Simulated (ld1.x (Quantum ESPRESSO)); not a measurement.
**Rn: RRKJ pseudisation with LDA (PZ), scalar-relativistic reference atom.**

The input file (ld1.x (Quantum ESPRESSO) 7.5):

```
&input
   title='Rn', zed=86., rel=1, dft='PZ', iswitch=3,
   config='[Rn] 6d-2',
   nld=3, rlderiv=2.35, eminld=-4.0, emaxld=5.0, deld=0.02
 /
 &inputp
   pseudotype=2, tm=.false., lloc=-1, rcloc=0.85,
   nlcc=.false.,
   file_pseudopw='Rn.UPF', file_wfcaegen='ae.wfc', file_wfcncgen='nc.wfc', file_beta='beta', file_chi='chi'
 /
3
6S  1  0   2.00   0.00  0.90  0.90  0.0
6P  2  1   6.00   0.00  2.15  2.15  0.0
6D  3  2  -2.00   0.50  1.70  1.70  0.0
 &test
   configts(1)='6s2 6p6'
 /
```

Command:

```bash
ld1.x < Rn.in > Rn.out
```

The program printed (shortened: banner, matrices, multipoles, cross overlaps and the repeated all-electron block are left out):

```
[... start of the log left out ...]
     s(1S/1S) =  1.000000  <r> =   0.0150  <r2> =    0.0003  r(max) =   0.0092
     s(2S/2S) =  1.000000  <r> =   0.0633  <r2> =    0.0048  r(max) =   0.0534
     s(2P/2P) =  1.000000  <r> =   0.0580  <r2> =    0.0041  r(max) =   0.0449
     s(3S/3S) =  1.000000  <r> =   0.1632  <r2> =    0.0305  r(max) =   0.1508
     s(3P/3P) =  1.000000  <r> =   0.1660  <r2> =    0.0320  r(max) =   0.1527
     s(4S/4S) =  1.000000  <r> =   0.3568  <r2> =    0.1436  r(max) =   0.3356
     s(4P/4P) =  1.000000  <r> =   0.3819  <r2> =    0.1657  r(max) =   0.3572
     s(3D/3D) =  1.000000  <r> =   0.1506  <r2> =    0.0265  r(max) =   0.1235
     s(5S/5S) =  1.000000  <r> =   0.7680  <r2> =    0.6600  r(max) =   0.7194
     s(5P/5P) =  1.000000  <r> =   0.8704  <r2> =    0.8521  r(max) =   0.8051
     s(4D/4D) =  1.000000  <r> =   0.3990  <r2> =    0.1834  r(max) =   0.3617
     s(6S/6S) =  1.000000  <r> =   1.8578  <r2> =    3.8869  r(max) =   1.6416
     s(5D/5D) =  1.000000  <r> =   1.0773  <r2> =    1.3296  r(max) =   0.9353
     s(4F/4F) =  1.000000  <r> =   0.4072  <r2> =    0.1963  r(max) =   0.3192
     s(6P/6P) =  1.000000  <r> =   2.4763  <r2> =    7.0373  r(max) =   2.0558

     ------------------------ End of All-electron run ------------------------

     --------------------- Generating NC pseudopotential ---------------------

      Generating local potential from pseudized AE potential:
      Matching radius rcloc =   0.8500

      Local pseudo, rcloc= 0.857 Estimated cut-off energy=    33.71 Ry
     Message from routine compute phi:
     negative determinant

      ld= ********** f2ae -0.121632 faenor  0.067738
           0        1286        1285   99.052766564757192

 %%%%%%%%%%%%%%%%%%%%%%%%%%%%%%%%%%%%%%%%%%%%%%%%%%%%%%%%%%%%%%%%%%%%%%%%%%%%%%
     Error in routine compute_chi (1):
     n is too large
 %%%%%%%%%%%%%%%%%%%%%%%%%%%%%%%%%%%%%%%%%%%%%%%%%%%%%%%%%%%%%%%%%%%%%%%%%%%%%%

     stopping ...
```

The run stopped because the Bessel-function wave could not be built (negative determinant in compute_phi), and the routine for χ then failed on it.

The run took about 0.13 s on one core of a shared server CPU.
